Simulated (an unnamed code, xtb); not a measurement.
One start, two levels: [Ru(O)4]+ (intended: bonds Ru1–O2, Ru1–O3, Ru1–O4, Ru1–O5), positions of Ru1 and O5 exchanged.

```xyz
5

Ru    -0.8662    -0.0512     1.3485
O     -0.9646     0.3072    -1.2437
O      1.1048     1.1563     0.1178
O      0.7261    -1.4123    -0.2228
O      0.0000     0.0000     0.0000
```
Charge +1, spin multiplicity 2.

With GFN2-xTB in xtb the first stationary point (minimum) lies 156.4 kcal/mol below the start; it rearranges (lost Ru1–O2; formed O2–O5, O3–O5, O4–O5); point group Cs.

### Question
What does PBE-D3(BJ)/def2-TZVP with def2 ECPs, unrestricted as run in the unnamed code give from the same start?

### Answer
A different structure: the first stationary point (minimum) lies 284.0 kcal/mol below the start; it rearranges (formed O3–O5); point group C2.
Distances (Å): Ru1–O2 1.655, Ru1–O3 1.993, Ru1–O4 1.655, Ru1–O5 1.993, O3–O5 1.298; angles (°): O2–Ru1–O3 119.6, O2–Ru1–O4 123.9, O2–Ru1–O5 113.3, O3–Ru1–O4 113.3, O3–Ru1–O5 38.0, O4–Ru1–O5 119.6, Ru1–O3–O5 71.0, Ru1–O5–O3 71.0. Spin–orbit coupling is left out, which matters for heavy atoms. The multiplicity was held at 2; other spin states were not compared, and one may lie lower.
GFN2-xTB: This xTB method has no spin polarisation; the multiplicity only sets the occupations.
PBE-D3(BJ): The intended structure (bonds Ru1–O2, Ru1–O3, Ru1–O4, Ru1–O5) lies 1.39 kcal/mol higher at this level.
PBE-D3(BJ): <S²> = 0.77. Bonds are judged by distance (1.2 times the sum of covalent radii, 1.32 for bridging hydrogen, 1.5 where pieces are held stiffly; atoms across a flat four-ring of two O, N, S or halogen bridges, and doubly bridged s-block atoms, are not joined).
